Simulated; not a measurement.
cis-[CoF2(acac)2]- (C10H14CoF2O4⁻). Total charge -1; singlet. Geometry r2SCAN-D4/def2-SVP.

Cartesian coordinates in Å:
```
C -1.344 2.049 0.079
C -2.679 2.608 -0.367
C -0.362 2.928 0.578
C 0.931 2.502 0.942
C 1.946 3.530 1.393
C -0.655 -2.749 0.161
C -1.457 -3.969 0.563
C 0.285 -2.859 -0.883
C 1.021 -1.759 -1.368
C 1.948 -1.954 -2.549
Co 0.201 -0.180 0.803
F -0.495 0.337 2.376
F 1.475 -1.214 1.534
O -1.222 0.800 -0.050
O 1.362 1.316 0.924
O -0.925 -1.707 0.819
O 0.981 -0.584 -0.912
H -2.703 3.707 -0.377
H -2.919 2.221 -1.370
H -3.461 2.235 0.315
H -0.596 3.993 0.639
H 1.605 4.565 1.244
H 2.894 3.367 0.856
H 2.154 3.367 2.464
H -1.326 -4.815 -0.127
H -1.143 -4.273 1.575
H -2.522 -3.699 0.627
H 0.413 -3.829 -1.370
H 1.852 -2.946 -3.014
H 2.987 -1.815 -2.206
H 1.753 -1.171 -3.299
```

Single mean-field runs in def2-TZVP are fitted with def2-universal-jkfit. The restricted singlet is unstable towards broken spin symmetry in Hartree–Fock (as tested in another run); at PBE-D4/def2-SVP, PBE-D4/def2-TZVP, r2SCAN-D4/def2-TZVP, PBE0-D4/def2-SVP and others this wasn't settled. At PBE-D4/def2-SVP the highest occupied level of the charge -1 singlet lies above zero (up to 0.25 eV). The electron is either unbound and held by the finite basis, or the level is raised by self-interaction error. Another isomer (singlet) lies 0.07 eV lower at PBE0-D4/def2-TZVP; other spin states weren't run for this one.

Q: Estimate the orbital energies around the gap (eV) with PBE-D4/def2-SVP, PBE-D4/def2-TZVP, r2SCAN-D4/def2-TZVP, PBE0-D4/def2-SVP, PBE0-D4/def2-TZVP.

A: 
```json
{"orbital": "HOMO−13", "PBE-D4/def2-SVP": "-3.71", "PBE-D4/def2-TZVP": "-4.21", "r2SCAN-D4/def2-TZVP": "-4.46", "PBE0-D4/def2-SVP": "-5.34", "PBE0-D4/def2-TZVP": "-5.78"}
{"orbital": "HOMO−12", "PBE-D4/def2-SVP": "-3.42", "PBE-D4/def2-TZVP": "-3.77", "r2SCAN-D4/def2-TZVP": "-4.11", "PBE0-D4/def2-SVP": "-5.24", "PBE0-D4/def2-TZVP": "-5.67"}
{"orbital": "HOMO−11", "PBE-D4/def2-SVP": "-3.06", "PBE-D4/def2-TZVP": "-3.41", "r2SCAN-D4/def2-TZVP": "-3.73", "PBE0-D4/def2-SVP": "-4.85", "PBE0-D4/def2-TZVP": "-5.18"}
{"orbital": "HOMO−10", "PBE-D4/def2-SVP": "-2.65", "PBE-D4/def2-TZVP": "-3.18", "r2SCAN-D4/def2-TZVP": "-3.55", "PBE0-D4/def2-SVP": "-4.84", "PBE0-D4/def2-TZVP": "-5.12"}
{"orbital": "HOMO−9", "PBE-D4/def2-SVP": "-2.36", "PBE-D4/def2-TZVP": "-2.75", "r2SCAN-D4/def2-TZVP": "-3.07", "PBE0-D4/def2-SVP": "-4.36", "PBE0-D4/def2-TZVP": "-4.71"}
{"orbital": "HOMO−8", "PBE-D4/def2-SVP": "-2.19", "PBE-D4/def2-TZVP": "-2.69", "r2SCAN-D4/def2-TZVP": "-3.04", "PBE0-D4/def2-SVP": "-4.19", "PBE0-D4/def2-TZVP": "-4.52"}
{"orbital": "HOMO−7", "PBE-D4/def2-SVP": "-2.14", "PBE-D4/def2-TZVP": "-2.50", "r2SCAN-D4/def2-TZVP": "-2.89", "PBE0-D4/def2-SVP": "-4.02", "PBE0-D4/def2-TZVP": "-4.29"}
{"orbital": "HOMO−6", "PBE-D4/def2-SVP": "-1.93", "PBE-D4/def2-TZVP": "-2.48", "r2SCAN-D4/def2-TZVP": "-2.76", "PBE0-D4/def2-SVP": "-3.75", "PBE0-D4/def2-TZVP": "-4.02"}
{"orbital": "HOMO−5", "PBE-D4/def2-SVP": "-1.52", "PBE-D4/def2-TZVP": "-1.93", "r2SCAN-D4/def2-TZVP": "-2.27", "PBE0-D4/def2-SVP": "-3.19", "PBE0-D4/def2-TZVP": "-3.71"}
{"orbital": "HOMO−4", "PBE-D4/def2-SVP": "-1.51", "PBE-D4/def2-TZVP": "-1.88", "r2SCAN-D4/def2-TZVP": "-2.13", "PBE0-D4/def2-SVP": "-3.02", "PBE0-D4/def2-TZVP": "-3.40"}
{"orbital": "HOMO−3", "PBE-D4/def2-SVP": "-1.27", "PBE-D4/def2-TZVP": "-1.85", "r2SCAN-D4/def2-TZVP": "-2.07", "PBE0-D4/def2-SVP": "-2.87", "PBE0-D4/def2-TZVP": "-3.24"}
{"orbital": "HOMO−2", "PBE-D4/def2-SVP": "-0.06", "PBE-D4/def2-TZVP": "-0.49", "r2SCAN-D4/def2-TZVP": "-1.05", "PBE0-D4/def2-SVP": "-2.73", "PBE0-D4/def2-TZVP": "-3.13"}
{"orbital": "HOMO−1", "PBE-D4/def2-SVP": "-0.01", "PBE-D4/def2-TZVP": "-0.41", "r2SCAN-D4/def2-TZVP": "-0.94", "PBE0-D4/def2-SVP": "-2.43", "PBE0-D4/def2-TZVP": "-2.67"}
{"orbital": "HOMO", "PBE-D4/def2-SVP": "0.25", "PBE-D4/def2-TZVP": "-0.19", "r2SCAN-D4/def2-TZVP": "-0.72", "PBE0-D4/def2-SVP": "-2.33", "PBE0-D4/def2-TZVP": "-2.63"}
{"orbital": "LUMO", "PBE-D4/def2-SVP": "1.65", "PBE-D4/def2-TZVP": "1.33", "r2SCAN-D4/def2-TZVP": "1.52", "PBE0-D4/def2-SVP": "2.60", "PBE0-D4/def2-TZVP": "2.36"}
{"orbital": "LUMO+1", "PBE-D4/def2-SVP": "1.97", "PBE-D4/def2-TZVP": "1.63", "r2SCAN-D4/def2-TZVP": "1.83", "PBE0-D4/def2-SVP": "2.86", "PBE0-D4/def2-TZVP": "2.62"}
{"orbital": "LUMO+2", "PBE-D4/def2-SVP": "2.17", "PBE-D4/def2-TZVP": "1.84", "r2SCAN-D4/def2-TZVP": "2.03", "PBE0-D4/def2-SVP": "3.35", "PBE0-D4/def2-TZVP": "3.10"}
{"orbital": "LUMO+3", "PBE-D4/def2-SVP": "2.27", "PBE-D4/def2-TZVP": "1.90", "r2SCAN-D4/def2-TZVP": "2.13", "PBE0-D4/def2-SVP": "3.57", "PBE0-D4/def2-TZVP": "3.27"}
{"orbital": "LUMO+4", "PBE-D4/def2-SVP": "3.95", "PBE-D4/def2-TZVP": "3.34", "r2SCAN-D4/def2-TZVP": "4.10", "PBE0-D4/def2-SVP": "4.75", "PBE0-D4/def2-TZVP": "4.09"}
{"orbital": "LUMO+5", "PBE-D4/def2-SVP": "4.20", "PBE-D4/def2-TZVP": "3.53", "r2SCAN-D4/def2-TZVP": "4.32", "PBE0-D4/def2-SVP": "5.02", "PBE0-D4/def2-TZVP": "4.29"}
```

Wall times with 31 atoms in the input: PBE-D4/def2-SVP single point, 4.9 s; PBE0-D4/def2-SVP single point, 7 s; r2SCAN-D4/def2-TZVP single point, 7.5 s; PBE-D4/def2-TZVP single point, 7.5 s; PBE0-D4/def2-TZVP single point, 12 s. They ran on one NVIDIA H100 GPU, with 2 threads of AMD EPYC 7R13. Launch command: `dft run in.yaml --threads 2 --pin off --events-out ev --progress --plain --max-ram 32768MiB --backend cuda --devices 0, --max-vram 18GiB`. This isn't a like-for-like benchmark. The hosts and some GPUs were shared, so the times are rough. The program was a development build.
